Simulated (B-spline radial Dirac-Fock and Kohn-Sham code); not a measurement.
## Diagram lines of Rn⁷⁴⁺

System: Rn⁷⁴⁺ in the configuration [Ne] 3s2.

Method: Dirac-Fock (average of configuration) total-energy differences with a finite nucleus, the Breit interaction including its frequency dependence, and self-energy and vacuum-polarisation corrections. Computed with a B-spline atomic structure program. A line energy is the difference of two single-hole energies; the list is a selection of electric-dipole transitions between resolved j subshells. Correlation and solid-state effects are left out.

```
line  energy (eV)  wavelength (Å)
 Kα1      84210.7         0.14723
 Kα2      81407.0         0.15230
  Lη      14033.5         0.88349
  Lℓ      11229.8          1.1041
```
